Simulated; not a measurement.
Family: bare boron clusters. Isolated molecules, 0 K electronic values unless said otherwise. Each species was relaxed from one start; no search for lower structures was made at this level. Multiplicities of some members were assumed. Strings in code marks are SMILES.

The LUMO from two functionals at the same geometries (PBE0-D3(BJ)/def2-SVP), both: PBE-D3(BJ)/def2-SVPD and B3LYP-D3(BJ)/def2-SVPD. B3LYP has the VWN-RPA correlation part, as in Gaussian.

```json
[
 {"species": "B12 (quasi-planar)", "PBE-D3(BJ)/def2-SVPD (eV)": "-4.27", "B3LYP-D3(BJ)/def2-SVPD (eV)": "-3.55"},
 {"species": "B20 double ring", "PBE-D3(BJ)/def2-SVPD (eV)": "-4.04", "B3LYP-D3(BJ)/def2-SVPD (eV)": "-3.48"},
 {"species": "B24 double ring", "PBE-D3(BJ)/def2-SVPD (eV)": "-4.36", "B3LYP-D3(BJ)/def2-SVPD (eV)": "-4.00"},
 {"species": "B36 (hexagon with a central hole)", "PBE-D3(BJ)/def2-SVPD (eV)": "-4.54", "B3LYP-D3(BJ)/def2-SVPD (eV)": "-3.95"}
]
```

Over these rows, drawn at random from the members with no instability flagged (it was tested for open shells, ions and some series alone), PBE minus B3LYP-D3(BJ): mean -0.55 eV, from -0.71 eV to -0.36 eV.
